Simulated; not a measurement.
Program: an electronic-structure code.

Input:

```yaml
crystal:
  periodic: [false, false, false]
  atoms:
    - { symbol: C, position_ang: [-1.597181, 1.107755, -0.776395] }
    - { symbol: Te, position_ang: [-0.22279, -0.417625, -1.419633] }
    - { symbol: C, position_ang: [1.232486, -0.202888, 0.189713] }
    - { symbol: S, position_ang: [2.495247, -1.478661, -0.039528] }
    - { symbol: Se, position_ang: [0.498172, -0.033003, 1.99222] }
    - { symbol: H, position_ang: [-2.555422, 0.914758, -1.278462] }
    - { symbol: H, position_ang: [-1.720729, 1.021235, 0.311916] }
    - { symbol: H, position_ang: [-1.226466, 2.104396, -1.046444] }
    - { symbol: H, position_ang: [1.768196, 0.744676, 0.029872] }
    - { symbol: H, position_ang: [1.674028, -2.537023, 0.145482] }
    - { symbol: H, position_ang: [-0.280042, -1.280719, 1.911959] }
basis:
  gaussian: { orbitals: def2-SVP }
hamiltonian:
  xc: pbe0
neb:
  order_check: false
  images: 5
  f_tol: 0.05
  max_iterations: 8
  initial_path: linear
  final_atoms:
    - { symbol: C, position: [-1.62787499, 1.17293582, -0.90047685] }
    - { symbol: Te, position: [-0.28754238, -0.38190841, -1.5579939] }
    - { symbol: C, position: [1.00745037, -0.38460279, 0.19493538] }
    - { symbol: S, position: [2.43154565, -1.45880415, -0.09723787] }
    - { symbol: Se, position: [-0.05532408, -0.81090861, 1.77762153] }
    - { symbol: H, position: [-2.43592378, 1.22537146, -1.64343372] }
    - { symbol: H, position: [-2.04272545, 0.91535204, 0.08192284] }
    - { symbol: H, position: [-1.10181098, 2.134858, -0.86068429] }
    - { symbol: H, position: [1.42279611, 0.62742201, 0.29691497] }
    - { symbol: H, position: [1.75150626, -2.62474221, -0.02089667] }
    - { symbol: H, position: [1.00340226, -0.47207217, 2.75002859] }
```

Run as:

```bash
$ dft run input.yaml --threads 2 --pin off --max-ram 3072MiB --backend cpu --events-out ev --progress --plain --runs-dir out
```

Task: What does the program answer?

Result: The program refused the input.

```
Error: 11 input errors — fix all and re-run
  1. invalid value for `neb.final_atoms`: atom 0 takes position alone, and under basis.gaussian position_ang alone
  2. invalid value for `neb.final_atoms`: atom 1 takes position alone, and under basis.gaussian position_ang alone
  3. invalid value for `neb.final_atoms`: atom 2 takes position alone, and under basis.gaussian position_ang alone
  4. invalid value for `neb.final_atoms`: atom 3 takes position alone, and under basis.gaussian position_ang alone
  5. invalid value for `neb.final_atoms`: atom 4 takes position alone, and under basis.gaussian position_ang alone
  6. invalid value for `neb.final_atoms`: atom 5 takes position alone, and under basis.gaussian position_ang alone
  7. invalid value for `neb.final_atoms`: atom 6 takes position alone, and under basis.gaussian position_ang alone
  8. invalid value for `neb.final_atoms`: atom 7 takes position alone, and under basis.gaussian position_ang alone
  9. invalid value for `neb.final_atoms`: atom 8 takes position alone, and under basis.gaussian position_ang alone
 10. invalid value for `neb.final_atoms`: atom 9 takes position alone, and under basis.gaussian position_ang alone
 11. invalid value for `neb.final_atoms`: atom 10 takes position alone, and under basis.gaussian position_ang alone
```

Timing: the PBE0/def2-SVP path search behind this (11 atoms in its input) lasted 0.02 s of wall time on 2 threads of Arm Neoverse V2. The host was shared, and the program was a development build.
